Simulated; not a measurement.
Species: the protactinium ion Pa2+. Configuration: [Rn] 5f2 6d1. Method: Dirac Kohn-Sham, BLYP, spin-unpolarised, spherical densities, point nucleus; open shells fill j = l - 1/2 first; computed with a radial shooting solver on a logarithmic mesh with Libxc functionals.

Normalised radial functions P(r) = r R(r) (large component), r in bohr:

```
   r/bohr * 7s1/2 (the largest magnitude, 0.63, reaches the edge; | marks zero)
0.0006479                             |*
0.0008851                             |*
 0.001209                             |*
 0.001665                             |*
 0.002275                             | *
 0.003133                             | *
  0.00428                             | *
 0.005847                             | *
 0.008052                             | *
    0.011                             |*
  0.01515                             *
   0.0207                            *|
  0.02827                          *  |
  0.03894                          *  |
   0.0532                           * |
  0.07326                             |*
   0.1001                             |   *
   0.1367                             |  *
   0.1883                          *  |
   0.2572                       *     |
   0.3542                            *|
   0.4839                             |       *
   0.6611                             |     *
   0.9105                      *      |
    1.244               *             |
    1.713                           * |
     2.34                             |                *
    3.197                             |                          *
    4.403                             |                    *
    6.015                             |        *
    8.283                             | *
    11.32                             *
```

7s1/2 (empty): eigenvalue -14.653 eV, 6 radial nodes at r = 0.0157, 0.0644, 0.165, 0.363, 0.775, 1.78 bohr, <r> = 3.61 bohr, 90 % of the charge inside 5.11 bohr.

The run behind this took 0.28 s of wall time on one thread (processor not recorded).
